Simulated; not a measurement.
One start relaxed at several levels (unnamed code in 6-31G; correlated levels with the program's default frozen cores; the program runs unrestricted): PH4, start shape: seesaw.

```xyz
5

P     -0.1397    -0.2419     0.0000
H     -0.1397    -0.2419     1.3968
H     -0.1397    -0.2419    -1.3968
H      1.2572    -0.2419     0.0000
H     -0.8381     0.9678     0.0000
```
Charge 0, spin multiplicity 2.

FCI started from a stationary point reached with frozen-core CCSD(T)/6-31G. The start has about C2v symmetry, which a relaxation tends to keep; saddle points are then followed down their imaginary modes, and whether a run stops on one can hang on numerical noise. Bonds are judged by distance (1.2 times the sum of covalent radii, 1.32 for bridging hydrogen, 1.5 where pieces are held stiffly; atoms across a flat four-ring of two O, N, S or halogen bridges, and doubly bridged s-block atoms, are not joined).

The multiplicity alone is fixed; the levels may sit in different spatial states.

```
level                first stationary point  lowering from it (kcal/mol)                                                  final structure  point group   P–H bonds (Å)  lowest mode (cm⁻¹)  rough cost (core-s, shared machine)
------------  -----------------------------  ---------------------------  ---------------------------------------------------------------  -----------  --------------  ------------------  -----------------------------------
HF            first-order saddle, 930i cm⁻¹                         14.4           separated H3P + H (closest contact H···H 3.9 Å), P.[H]           Cs           1.426                  22                                   30
B3LYP (VWN5)                        minimum                          0.0  same bonds, four-coordinate with largest angles of 172° and 98°          C2v  1.439 to 1.606                 747                                   20
MP2           first-order saddle, 651i cm⁻¹                         11.6           separated H3P + H (closest contact H···H 3.8 Å), P.[H]           Cs           1.445                  30                                   30
CCSD(T)       first-order saddle, 443i cm⁻¹                          8.1           separated H3P + H (closest contact H···H 3.9 Å), P.[H]           Cs           1.459                  27                                  100
FCI           first-order saddle, 434i cm⁻¹                          7.9           separated H3P + H (closest contact H···H 3.9 Å), P.[H]           Cs           1.459                  27      5000 (from a pre-relaxed start)
```

HF: At the end point <S²> = 0.75.
HF, MP2, CCSD(T), FCI: At the end point: Which piece holds the spin is not read from the run.
HF, MP2, CCSD(T), FCI: At the end point: Distances between the pieces and their soft modes are only loosely converged.
B3LYP (VWN5): At the end point <S²> = 0.76.
MP2, CCSD(T): At the end point <S²> of the reference = 0.75.
FCI: Full CI is exact only within this basis and frozen core, and gives the lowest state of the symmetry of its starting determinant.
